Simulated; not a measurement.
Ts, 117 electrons, occupied as [Rn] 5f14 6d9 7s2 7p5 7d1 (a chosen configuration; the ground configuration is not known).

Method: Dirac Kohn-Sham, PW91, spin-unpolarised, spherical densities, point nucleus; open shells fill j = l - 1/2 first; computed with a radial shooting solver on a logarithmic mesh with Libxc functionals.

Energy parts (Ry):
total: -107684.7751
kinetic: 170180.2808
electron-nucleus: -313725.3841
Hartree: 37421.9247
exchange-correlation: -1561.5965

Orbitals (lengths in bohr, moments of r in powers of bohr; r(max) is where P^2 peaks; r(90%) holds 90 % of the orbital's charge):
orbital  occ.  eigenvalue (Ry)    r(max)      <r^4>  r(90%)
1s1/2       2        -16107.65  0.004490  4.447e-08  0.0171
2s1/2       2        -3353.690   0.03120  5.147e-06  0.0593
2p1/2       2        -3247.466   0.01965  2.650e-06  0.0497
2p3/2       4        -2204.824   0.03281  9.602e-06  0.0692
3s1/2       2        -907.9621   0.09106  0.0001902   0.146
3p1/2       2        -862.2674   0.08269  0.0001536   0.139
3p3/2       4        -607.7069    0.1080  0.0003872   0.174
3d3/2       4        -547.3917   0.08129  0.0002304   0.154
3d5/2       6        -507.1753   0.08723  0.0002871   0.162
4s1/2       2        -266.3194    0.2026   0.003572   0.301
4p1/2       2        -244.9301    0.1974   0.003447   0.299
4p3/2       4        -171.2842    0.2433   0.007565   0.364
4d3/2       4        -141.6339    0.2293   0.007040   0.359
4d5/2       6        -130.5459    0.2405   0.008405   0.375
4f5/2       6        -91.77977    0.1953   0.006627   0.355
4f7/2       8        -88.47040    0.2000   0.007192   0.362
5s1/2       2        -73.34153    0.4018    0.05011   0.580
5p1/2       2        -63.82742    0.4053    0.05447   0.593
5p3/2       4        -42.03795    0.4898     0.1169   0.717
5d3/2       4        -29.26203    0.5024     0.1477   0.763
5d5/2       6        -26.33192    0.5248     0.1770   0.798
6s1/2       2        -15.79327    0.7805     0.7651    1.14
6p1/2       2        -12.19758    0.8147     0.9767    1.22
5f5/2       6        -11.03461    0.5518     0.3141   0.923
5f7/2       8        -10.36289    0.5633     0.3447   0.945
6p3/2       4         -7.07169     1.002      2.376    1.52
6d3/2       4         -3.00130     1.144      5.444    1.88
6d5/2       5         -2.52778     1.206      7.031    2.00
7s1/2       2         -2.21470     1.650      19.86    2.59
7p1/2       2         -1.28461     1.846      37.69    3.05
7p3/2       3         -0.60623     2.444      136.1    4.20
7d3/2       1         -0.04739     4.805       9539    12.2
7d5/2       0         -0.03956     5.894      14640    13.7

The highest occupied level is 7d3/2 at -0.645 eV. Summed over all electrons, <r^2> = 153.0 bohr^2, which gives a Langevin (diamagnetic) susceptibility term of -121 x 10^-6 cm^3/mol.

Time and hardware: the calculation behind this took 0.38 s on one thread (processor not recorded).
